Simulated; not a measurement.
Results at the PBE0-D4/def2-TZVP geometry: LUMO energy (PBE0/def2-TZVPP) -1.29 eV; HOMO–LUMO gap (B3LYP/def2-TZVPP) 6.37 eV; LUMO energy (PBE/def2-TZVPP) -2.20 eV.

Each molecule was computed in one conformer, which needn't be the lowest.

(1) Which molecule gave them?
A. `BSC(O)O`
B. `FC1(F)NCN1`
C. `C=NC(F)N[SiH3]`
D. `N#CN`

## Answers

(1) A. The others give `C=NC(F)N[SiH3]`: -0.84, 6.28, -1.96; `N#CN`: 0.16, 7.55, -0.67; `FC1(F)NCN1`: 1.17, 8.19, 0.34.

B3LYP here is the variant with VWN-RPA as its local correlation; programs differ in this.

Wall times of runs on species here: PBE0-D4/def2-TZVP vibrational analysis (2 runs), 12 to 78 s each. They ran on 4 threads of Arm Neoverse N1 (where recorded). Some shared hosts; development build.
